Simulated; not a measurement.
Basis sets compared for GaH2(iPr) (C₃H₉Ga). The state is a singlet with charge 0. Geometry PBE0-D4/def2-SVP. The program on 2 threads of Intel Xeon Platinum 8488C on a shared host; times are rough, and most runs start from earlier orbitals.

```xyz
13

C    -0.2973   -0.1880   -0.2928
C    -0.8154   -0.5285    1.1027
C     1.0819   -0.8028   -0.5362
Ga   -0.2027    1.7805   -0.5669
H    -0.8371    2.4992   -1.8193
H     0.5690    2.6459    0.5082
H    -0.9979   -0.5958   -1.0424
H    -1.8366   -0.1524    1.2790
H    -0.1693   -0.1070    1.8914
H    -0.8435   -1.6220    1.2613
H     1.0600   -1.8977   -0.3855
H     1.4510   -0.6285   -1.5607
H     1.8379   -0.4028    0.1611
```

Another isomer (singlet) lies 0.88 eV lower at PBE0-D4/def2-TZVP; other spin states weren't run for this one.

Binding counts from free atoms (C triplet, Ga doublet, H doublet) in the same basis, without a counterpoise term.

| level | functions | energy (Eh) | HOMO (eV) | LUMO (eV) | binding per atom (eV) | wall time |
| --- | --- | --- | --- | --- | --- | --- |
| PBE-D4/def2-SVP | 119 | -2043.7631 | -5.96 | -2.19 | 3.67 | 1.4 s |
| PBE0-D4/def2-SVP | 119 | -2043.8342 | -7.15 | -1.38 | 3.65 | 1.9 s |

Q: Estimate the rows for PBE-D4/def2-TZVP (with forces), PBE0-D4/def2-TZVP.

A: 
```json
{"level": "PBE-D4/def2-TZVP (with forces)", "functions": "195", "energy (Eh)": "-2044.1417", "HOMO (eV)": "-6.01", "LUMO (eV)": "-2.23", "binding per atom (eV)": "3.65", "wall time": "3.5 s"}
{"level": "PBE0-D4/def2-TZVP", "functions": "195", "energy (Eh)": "-2044.2071", "HOMO (eV)": "-7.16", "LUMO (eV)": "-1.41", "binding per atom (eV)": "3.62", "wall time": "3.7 s"}
```
